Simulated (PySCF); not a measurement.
H9Si4, charge +1, singlet, geometry from GFN2-xTB (a state made from the parent by changing its charge); SVWN5/6-31G in PySCF.

A correct input:

Input for PySCF:
```python
from pyscf import gto, scf, dft

mol = gto.Mole()
mol.atom = '''
    Si    3.03702902    1.31239120   -0.19925029
    Si    0.84509366    0.39877702   -0.35013672
    Si   -0.93482766   -0.58266511    0.87048145
    Si   -2.92199463   -1.12710971   -0.29503311
    H     3.67388131    1.35043424   -1.52102449
    H     3.78758058    0.44738531    0.71649566
    H     2.87759956    2.66315328    0.34979423
    H     0.45498205    0.49349356   -1.76963869
    H    -0.21494122   -1.71375730    1.48899980
    H    -1.06921488    0.40776614    1.95713409
    H    -3.85488053   -1.75467182    0.63511184
    H    -3.45839870    0.12027811   -0.83976795
    H    -2.55081353   -2.03358904   -1.38196322
'''
mol.basis = '6-31g'
mol.charge = 1
mol.verbose = 4
mol.build()

mf = dft.RKS(mol)
mf.xc = 'lda,vwn'
mf.kernel()
```

It converges to -1158.17073 Eh.

Edit:
```diff
 mf.xc = 'lda,vwn'
+mf.max_cycles = 200
+mf.conv_tol = 1e-2
 mf.kernel()
```

Problem. What happens when this is run?

Solution. mf.max_cycles is no attribute (max_cycle is), and conv_tol is loose. The run ends without an error, but with the wrong result: -1158.17027 Eh against -1158.17073 Eh for the correct input (0.293 kcal/mol).

Edit:
```diff
 '''
-mol.basis = '6-31g'
+mol.basis = '6-1g'
 mol.charge = 1
```

Problem. What happens when this is run?

Solution. The basis name is misspelt as 6-1g. The program stops before any SCF cycle: `pyscf.lib.exceptions.BasisNotFoundError: 6-1g`.

Edit:
```diff
 mol.charge = 1
+mol.unit = 'Bohr'
 mol.build()
```

Problem. What happens when this is run?

Solution. unit='Bohr' was typed over coordinates in ångström. The run doesn't converge: `SCF not converged.`.

Edit:
```diff
 mol.charge = 1
+mol.spin = 2
 mol.build()
-mf = dft.RKS(mol)
+mf = dft.UKS(mol)
 mf.xc = 'lda,vwn'
```

Problem. Predict the outcome of the edited job.

Solution. The spin was typed as 2, another state of the same parity. The run doesn't converge: `SCF not converged.`.
